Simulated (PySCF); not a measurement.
## NMR parameters from quadrupole coupling constants

Compound: CH9FOSi3.
Cartesian coordinates in Å at the GFN2-xTB level; atoms count from 1:
```xyz
15
CH9FOSi3 angstrom
F     -1.855    0.178   -1.360
C     -2.376    0.601   -0.148
Si    -0.965    1.255    0.973
O      0.146    0.104    1.125
Si     0.993   -1.213    0.624
Si     2.302   -0.614   -1.174
H     -3.123    1.361   -0.385
H     -2.889   -0.265    0.278
H     -1.505    1.500    2.306
H     -0.336    2.405    0.329
H     -0.008   -2.256    0.364
H      1.686   -1.574    1.867
H      1.568   -0.050   -2.310
H      3.018   -1.794   -1.677
H      3.339    0.372   -0.835
```

Computed at PBE0/pcSseg-1 (PySCF, non-relativistic):

```json
{"atom": "O4", "environment": "siloxane oxygen", "nucleus": "17O", "spin I": "5/2", "Q (b)": "-0.0256", "CQ = χzz (MHz)": "-6.747", "η": "0.122"}
```

**Question.** Give the quadrupolar product PQ = |CQ|√(1 + η²/3), the quadrupolar frequency νQ = 3|CQ|/[2I(2I − 1)] and the Larmor frequency ν0 = |g| × 7.62259 MHz/T × B at 14.1 T, with g(17O) = −0.75752.

**Answer.** 
| atom | PQ (MHz) | νQ (MHz) | ν0 (MHz) | νQ/ν0 |
| --- | --- | --- | --- | --- |
| O4 | 6.764 | 1.012 | 81.42 | 0.012 |

For O4: PQ = 6.747 × 1.0025, νQ = 6.747 × 0.1500, ν0 = 5.7742 MHz/T × 14.1 T.

**Question.** For half-integer spins with νQ below a tenth of ν0, find the second-order shift of the centre of gravity of the central transition at 14.1 and 18.8 T.

**Answer.** From −(3/40)(PQ/ν0)²[I(I + 1) − 3/4]/[I(2I − 1)]², which goes as 1/B² (ppm):

```
     site  14.1 T  18.8 T
17O at O4   -41.4   -23.3
```

**Question.** Take a correlation time of 5 ps, isotropic tumbling and extreme narrowing. What quadrupolar relaxation rates and linewidths follow?

**Answer.** 1/T1 = 1/T2 = (3π²/10)(2I + 3)/[I²(2I − 1)] × PQ² × τc; the width is 1/(πT2).

```tsv
site	spin factor (2I + 3)/[I²(2I − 1)]	1/T1 (s⁻¹)	T1 (ms)	linewidth (Hz)
17O at O4	0.320	217	4.61	69
```

Solvent, lattice and vibrations would change these gradients. Isolated species at its GFN2-xTB geometry (one conformer only). GFN2-xTB bond lengths can be off by several hundredths of an ångström, more for odd bonds, and the gradients follow them. The basis is small and wasn't made for field gradients, so the couplings can be 20 % off.

These values come from a run that also computed NMR shieldings. On an x86-64 server with one thread, on a shared host, this took 15 s wall.
